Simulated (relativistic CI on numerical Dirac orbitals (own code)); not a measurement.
# Radial parameters of Lr⁹²⁺

Computed by Dirac-Coulomb-Breit CI, separate exchange-only KLI orbitals for each configuration, a model potential for QED, unscaled Slater integrals (own radial code, finite nucleus).

Slater integrals F^k, G^k are unscaled and averaged over j, outside the closed core [Ne]; ζ comes from projecting the Hamiltonian with its Breit term on Σ l·s of the shell.

- 3p: ζ(3p) = 1.0412e+07 cm⁻¹; <r>(3p) = 0.1175, <r^2>(3p) = 0.01617 (bohr units).
- 3d: ζ(3d) = 1.2359e+06 cm⁻¹; <r>(3d) = 0.1067, <r^2>(3d) = 0.01313 (bohr units).
- 4p: ζ(4p) = 4.2529e+06 cm⁻¹; <r>(4p) = 0.2229, <r^2>(4p) = 0.05693 (bohr units).

Averages of the first 10 configurations, taken without configuration mixing, which lowers the lowest level and can move excited configurations by several eV; other configurations of the list can lie among them:

```tsv
Configuration	Parity	States	Average energy above the lowest level (eV)
3s	even	2	0.2
3p	odd	6	1567.4
3d	even	10	2724.2
4s	even	2	7536.7
4p	odd	6	8175.7
4d	even	10	8645.0
4f	odd	14	8803.5
5s	even	2	10842.7
5p	odd	6	11161.6
5d	even	10	11396.5
```

Cost: the calculation behind this took 0.4 s on one thread (processor not recorded).
